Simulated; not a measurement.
Values are calculated unless marked as measured or tabulated.
Ts I, configuration [Rn] 5f14 6d10 7s2 7p5 (a chosen configuration; the ground configuration is not known). Code: a radial shooting solver on a logarithmic mesh with Libxc functionals. Model: scalar-relativistic Kohn-Sham, LDA (Slater exchange, Perdew-Wang correlation), spin-unpolarised, spherical densities, finite nucleus; Fermi nuclear charge, rms radius 6.13 fm (estimated from 0.836 A^(1/3) + 0.57 fm).

Local quantities along the radius. ELF = 1/(1 + alpha^2) is the electron localisation function; alpha = (tau - tau_W)/tau_unif compares the Pauli kinetic energy density with that of the uniform gas; r v_xc is r times the local exchange-correlation potential (hartree bohr); 4 pi r^2 rho is in e/bohr. tau is taken from the large components.

| r (bohr) | ELF | alpha | r v_xc | 4 pi r^2 rho |
|---|---|---|---|---|
| 0.001307 | 0.999 | 0.02314 | -0.2234 | 111.8 |
| 0.001785 | 0.999 | 0.03419 | -0.2665 | 138.9 |
| 0.002458 | 0.997 | 0.05508 | -0.3145 | 165.6 |
| 0.003386 | 0.991 | 0.09791 | -0.3634 | 185.4 |
| 0.004625 | 0.964 | 0.1920 | -0.4079 | 191.7 |
| 0.00637 | 0.846 | 0.4259 | -0.4461 | 181.9 |
| 0.008702 | 0.542 | 0.9187 | -0.4780 | 163.3 |
| 0.01198 | 0.334 | 1.411 | -0.5245 | 156.4 |
| 0.0165 | 0.461 | 1.082 | -0.6160 | 183.6 |
| 0.02255 | 0.708 | 0.6422 | -0.7390 | 231.7 |
| 0.03105 | 0.736 | 0.5987 | -0.8411 | 247.3 |
| 0.04242 | 0.467 | 1.067 | -0.8856 | 210.3 |
| 0.05841 | 0.388 | 1.255 | -0.9764 | 203.7 |
| 0.08044 | 0.672 | 0.6990 | -1.161 | 248.1 |
| 0.1099 | 0.553 | 0.8985 | -1.228 | 213.2 |
| 0.1513 | 0.375 | 1.291 | -1.282 | 174.1 |
| 0.2084 | 0.690 | 0.6701 | -1.486 | 195.5 |
| 0.2847 | 0.461 | 1.082 | -1.409 | 119.9 |
| 0.3921 | 0.430 | 1.151 | -1.401 | 83.71 |
| 0.5357 | 0.634 | 0.7594 | -1.531 | 78.62 |
| 0.7377 | 0.440 | 1.127 | -1.424 | 44.20 |
| 1.016 | 0.539 | 0.9250 | -1.354 | 26.34 |
| 1.388 | 0.516 | 0.9679 | -1.253 | 14.39 |
| 1.911 | 0.450 | 1.105 | -1.112 | 6.696 |
| 2.632 | 0.546 | 0.9124 | -0.9938 | 3.122 |
| 3.596 | 0.548 | 0.9079 | -0.8410 | 1.204 |
| 4.952 | 0.264 | 1.670 | -0.6055 | 0.2624 |
| 6.765 | 0.027 | 5.947 | -0.3464 | 0.02662 |
| 9.316 | 0.000 | 46.93 | -0.1381 | 0.0008629 |

On this mesh the ELF has minima near r = 0.012, 0.050, 0.13, 0.33, 0.74, 1.9 bohr, which separate the shells, and maxima near 0.026 (0.76), 0.094 (0.68), 0.21 (0.69), 0.54 (0.63), 1.2 (0.56), 3.1 (0.58).

The calculation behind this took 0.24 s of wall time on one thread (processor not recorded).
